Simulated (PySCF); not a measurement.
## What settings do to a single point of Tl(CCH)3

The sound run of Tl(CCH)3 (singlet) uses PySCF 2.14.0, RKS PBE, Tl def2-SVP with ECP60, C def2-SVP, H def2-SVP; non-relativistic Hamiltonian with scalar-relativistic core potentials where named; density fitting; no spin-orbit coupling, grid (50, 194), threshold 1e-8 Eh and 55 cycles, at the relaxed geometry:

```xyz
10

Tl    0.7337    0.0000    0.0000
C    -0.3226    0.0000    1.8513
C    -0.9192    0.0000    2.9265
H    -1.4406    0.0000    3.8759
C    -0.3226    0.0000   -1.8513
C    -0.9192    0.0000   -2.9265
H    -1.4406    0.0000   -3.8759
C     2.8660    0.0000    0.0000
C     4.0957    0.0000    0.0000
H     5.1788    0.0000    0.0000
```

There Tl1 has a Mulliken charge of 0.29 e and the dipole about the centre of mass is 0.01 D. Each run below changes one thing and starts from free metal ions and neutral atoms unless it says otherwise; with 55 cycles, smearing, a level shift and second-order steps follow where DIIS fails, and their cycles count. Energy shifts count from the sound run.

```
                                                       change        outcome  cycles  energy shift (eV)  largest force component (eV/Å)  charge on Tl1 (e)  dipole about the centre of mass (D)
start from a density of up to 30 smeared cycles (not counted)      converged       8             0.0000                            0.01               0.29                                 0.01
                       C5 put 0.8 Å from Tl1, limit 56 cycles  not converged      56                  –                               –                  –                                    –
                                               grid (99, 590)      converged      10            -0.0039                            0.01               0.29                                 0.01
                                       all coordinates × 1.05      converged      11               0.85                            3.74               0.45                                 0.01
             charge changed by +4, spin kept, limit 95 cycles  not converged      95                  –                               –                  –                                    –
```

How does the run with this change end: threshold 0.001?

outcome converged, cycles 5, energy shift (eV) 0.0235, largest force component (eV/Å) 0.23, charge on Tl1 (e) 0.32, dipole about the centre of mass (D) 0.02.

Forces carry noise of the integration grid, about 0.01 to 0.03 eV/Å.

Timing: 8 timed runs behind this (inputs of 10 atoms; 2 unconverged or failed) lasted 3.8 to 84 s of wall time each (median 14 s), on 2 threads of Arm Neoverse V2. The hosts were shared, so the times are rough.
